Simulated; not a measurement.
Rn8+, configuration [Xe] 4f14 5d10. Method: non-relativistic Kohn-Sham, LDA (Slater exchange, Perdew-Wang correlation), spin-unpolarised, spherical densities, point nucleus; relativity is left out, which matters for an element this heavy; computed with a radial shooting solver on a logarithmic mesh with Libxc functionals.

Normalised radial functions P(r) = r R(r), r in bohr:

| r | 4p |
|---|---|
| 0.001406 | 0.0061 |
| 0.002183 | 0.0141 |
| 0.003362 | 0.0319 |
| 0.005221 | 0.0708 |
| 0.008106 | 0.1504 |
| 0.01259 | 0.2966 |
| 0.01954 | 0.5182 |
| 0.03035 | 0.7323 |
| 0.04712 | 0.6610 |
| 0.07258 | -0.0203 |
| 0.1127 | -0.9781 |
| 0.175 | -0.6620 |
| 0.2717 | 1.1764 |
| 0.4218 | 1.7809 |
| 0.655 | 0.7044 |
| 1.017 | 0.0763 |
| 1.567 | 0.0017 |
| 2.432 | 0.0000 |
| 3.777 | 0.0000 |
| 5.864 | 0.0000 |

4p: eigenvalue -837.80 eV, 2 radial nodes at r = 0.0719, 0.208 bohr, <r> = 0.402 bohr, 90 % of the charge inside 0.579 bohr.

Timing: the calculation behind this took 0.11 s of wall time on one thread (processor not recorded).
